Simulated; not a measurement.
The protactinium ion Pa2+, 89 electrons, occupied as [Rn] 5f2 6f1 (not the ground configuration).

All-electron calculation, Dirac Kohn-Sham, PBE, spin-unpolarised, spherical densities, point nucleus; open shells fill j = l - 1/2 first. Program: a radial shooting solver on a logarithmic mesh with Libxc functionals.

Energy parts (eV):
| part | energy |
|---|---|
| total | -742897.69 |
| kinetic | 906378.51 |
| electron-nucleus | -1912683.18 |
| Hartree | 276159.69 |
| exchange-correlation | -12752.71 |

Orbitals (lengths in bohr, moments of r in powers of bohr; <r^-3> diverges for s and p1/2; r(max) is where P^2 peaks):
| orbital | occ. | eigenvalue (eV) | r(max) | <r^-3> | <1/r> | <r^2> |
|---|---|---|---|---|---|---|
| 1s1/2 | 2 | -112811.0 | 0.008271 | - | 120.7 | 0.0002695 |
| 2s1/2 | 2 | -20993.47 | 0.04933 | - | 30.41 | 0.003980 |
| 2p1/2 | 2 | -20231.25 | 0.03532 | - | 30.30 | 0.002751 |
| 2p3/2 | 4 | -16603.63 | 0.04413 | 33950 | 22.50 | 0.003918 |
| 3s1/2 | 2 | -5290.968 | 0.1392 | - | 11.07 | 0.02575 |
| 3p1/2 | 2 | -4945.861 | 0.1290 | - | 10.96 | 0.02317 |
| 3p3/2 | 4 | -4112.435 | 0.1465 | 8381 | 8.902 | 0.02932 |
| 3d3/2 | 4 | -3566.053 | 0.1128 | 1489 | 8.805 | 0.02203 |
| 3d5/2 | 6 | -3396.091 | 0.1174 | 1153 | 8.386 | 0.02367 |
| 4s1/2 | 2 | -1350.370 | 0.3101 | - | 4.739 | 0.1198 |
| 4p1/2 | 2 | -1195.640 | 0.3062 | - | 4.624 | 0.1198 |
| 4p3/2 | 4 | -979.6131 | 0.3404 | 2195 | 3.916 | 0.1476 |
| 4d3/2 | 4 | -733.1975 | 0.3284 | 364.8 | 3.735 | 0.1476 |
| 4d5/2 | 6 | -693.3740 | 0.3383 | 275.1 | 3.588 | 0.1566 |
| 4f5/2 | 6 | -369.8735 | 0.2888 | 67.24 | 3.315 | 0.1518 |
| 4f7/2 | 8 | -359.6090 | 0.2931 | 63.01 | 3.260 | 0.1563 |
| 5s1/2 | 2 | -310.1943 | 0.6473 | - | 2.090 | 0.5211 |
| 5p1/2 | 2 | -250.8304 | 0.6672 | - | 1.976 | 0.5690 |
| 5p3/2 | 4 | -200.6078 | 0.7391 | 508.3 | 1.716 | 0.7024 |
| 5d3/2 | 4 | -114.0273 | 0.8027 | 68.98 | 1.490 | 0.9038 |
| 5d5/2 | 6 | -106.6309 | 0.8266 | 51.29 | 1.436 | 0.9625 |
| 6s1/2 | 2 | -62.5027 | 1.386 | - | 0.8814 | 2.533 |
| 6p1/2 | 2 | -45.4465 | 1.516 | - | 0.7821 | 3.156 |
| 6p3/2 | 4 | -37.0481 | 1.702 | 82.78 | 0.6801 | 4.006 |
| 5f5/2 | 2 | -19.4291 | 1.101 | 5.172 | 0.8934 | 2.696 |
| 5f7/2 | 0 | -18.6860 | 1.123 | 4.721 | 0.8717 | 2.836 |
| 6f5/2 | 1 | -6.1081 | 5.615 | 0.2476 | 0.2022 | 41.38 |
| 6f7/2 | 0 | -6.0717 | 5.663 | 0.2416 | 0.2013 | 41.99 |

The highest occupied level is 6f5/2 at -6.108 eV. The configuration is held as typed, so some empty levels lie below it. The density falls to 0.001 e/bohr^3 at r = 4.04 bohr. Summed over all electrons, <r^2> = 93.79 bohr^2, which gives a Langevin (diamagnetic) susceptibility term of -74.3 x 10^-6 cm^3/mol.

Run time: the calculation behind this took 0.31 s of wall time on one thread (processor not recorded).
